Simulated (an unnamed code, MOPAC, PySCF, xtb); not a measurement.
Lewis adduct: BGeH5 (SMILES [BH2][GeH3]) (first 7 atoms) with H2O (SMILES O); geometry from B3LYP-D3(BJ)/def2-TZVP, rigid monomers moved along the line of their centres of mass till B1···O8 is 2.30 Å.
(charge 0, multiplicity 1):
```xyz
10

B      1.223     0.288     0.802
Ge    -0.619    -0.018    -0.129
H      2.033    -0.566     0.588
H      1.627     1.413     0.764
H     -0.564     0.027    -1.670
H     -1.246    -1.397     0.237
H     -1.707     1.010     0.294
O      1.245     0.091     3.090
H      0.874    -0.785     3.265
H      0.609     0.746     3.411
```

```json
[
 {"level": "PM6", "interaction energy (kJ/mol)": "-43.9", "minus MP2/CBS(aug-cc-pVDZ, aug-cc-pVTZ) + ΔCCSD(T)/aug-cc-pVDZ": "11.1", "cost": "-"},
 {"level": "GFN2-xTB", "interaction energy (kJ/mol)": "-43.7", "minus MP2/CBS(aug-cc-pVDZ, aug-cc-pVTZ) + ΔCCSD(T)/aug-cc-pVDZ": "11.3", "cost": "-"},
 {"level": "HF/3-21G (no counterpoise)", "interaction energy (kJ/mol)": "-88.4", "minus MP2/CBS(aug-cc-pVDZ, aug-cc-pVTZ) + ΔCCSD(T)/aug-cc-pVDZ": "-33.4", "cost": "-"},
 {"level": "HF/6-31G* (no counterpoise)", "interaction energy (kJ/mol)": "-50.9", "minus MP2/CBS(aug-cc-pVDZ, aug-cc-pVTZ) + ΔCCSD(T)/aug-cc-pVDZ": "4.1", "cost": "-"},
 {"level": "PBE-D4/def2-TZVPPD", "interaction energy (kJ/mol)": "-64.9", "minus MP2/CBS(aug-cc-pVDZ, aug-cc-pVTZ) + ΔCCSD(T)/aug-cc-pVDZ": "-9.9", "cost": "×1"},
 {"level": "BP86/6-31G* (no counterpoise)", "interaction energy (kJ/mol)": "-79.7", "minus MP2/CBS(aug-cc-pVDZ, aug-cc-pVTZ) + ΔCCSD(T)/aug-cc-pVDZ": "-24.7", "cost": "-"},
 {"level": "B3LYP-D4/def2-TZVPPD", "interaction energy (kJ/mol)": "-57.0", "minus MP2/CBS(aug-cc-pVDZ, aug-cc-pVTZ) + ΔCCSD(T)/aug-cc-pVDZ": "-2.0", "cost": "×1"},
 {"level": "PBE0-D4/def2-TZVPPD", "interaction energy (kJ/mol)": "-61.0", "minus MP2/CBS(aug-cc-pVDZ, aug-cc-pVTZ) + ΔCCSD(T)/aug-cc-pVDZ": "-6.0", "cost": "×1"},
 {"level": "wB97X-V/def2-TZVPPD", "interaction energy (kJ/mol)": "-58.0", "minus MP2/CBS(aug-cc-pVDZ, aug-cc-pVTZ) + ΔCCSD(T)/aug-cc-pVDZ": "-3.0", "cost": "×3"},
 {"level": "wB97M-V/def2-TZVPPD", "interaction energy (kJ/mol)": "-59.7", "minus MP2/CBS(aug-cc-pVDZ, aug-cc-pVTZ) + ΔCCSD(T)/aug-cc-pVDZ": "-4.7", "cost": "×3"},
 {"level": "SCS-MP2/aug-cc-pVDZ", "interaction energy (kJ/mol)": "-49.4", "minus MP2/CBS(aug-cc-pVDZ, aug-cc-pVTZ) + ΔCCSD(T)/aug-cc-pVDZ": "5.6", "cost": "-"},
 {"level": "SCS-MP2/aug-cc-pVTZ", "interaction energy (kJ/mol)": "-50.8", "minus MP2/CBS(aug-cc-pVDZ, aug-cc-pVTZ) + ΔCCSD(T)/aug-cc-pVDZ": "4.2", "cost": "-"},
 {"level": "CCSD/aug-cc-pVDZ", "interaction energy (kJ/mol)": "-49.5", "minus MP2/CBS(aug-cc-pVDZ, aug-cc-pVTZ) + ΔCCSD(T)/aug-cc-pVDZ": "5.5", "cost": "-"},
 {"level": "MP2/CBS(aug-cc-pVDZ, aug-cc-pVTZ) + ΔCCSD(T)/aug-cc-pVDZ", "interaction energy (kJ/mol)": "-55.0", "minus MP2/CBS(aug-cc-pVDZ, aug-cc-pVTZ) + ΔCCSD(T)/aug-cc-pVDZ": "0.0", "cost": "×7"}
]
```

 The comparison column counts from a level with limits of its own.

The rows run from -88.4 (HF/3-21G (no counterpoise)) to -43.7 kJ/mol (GFN2-xTB).

Interaction energies are E(AB) − E(A) − E(B) at the monomers' geometry in the complex; basis-set methods are counterpoise corrected. Rows marked so take none.

Frozen-core correlation. Filled d and f shells under p-block atoms count as core. CBS(a, b) extrapolates the correlation energy as X⁻³ and adds the Hartree–Fock energy of set b. Rows in 3-21G, 6-31G* carry no dispersion term and start afresh at each structure (6-31G* with six Cartesian d functions); the Pople sets are all-electron and without relativity. The state reached by PM6 isn't checked.

Run with the unnamed code (Gaussian basis) for Hartree–Fock, density functionals and correlated methods; MOPAC for PM6 (differences of heats of formation); PySCF for 3-21G rows, 6-31G* rows, the dispersion terms; xtb for the GFN methods. Values without a source in brackets are computed.

Costs are rough ratios of core time to PBE/def2-TZVPPD (about 15 s over the structures, on one shared machine); a dash marks a level with no comparable run of its own.

The unnamed code is a first-principles code.
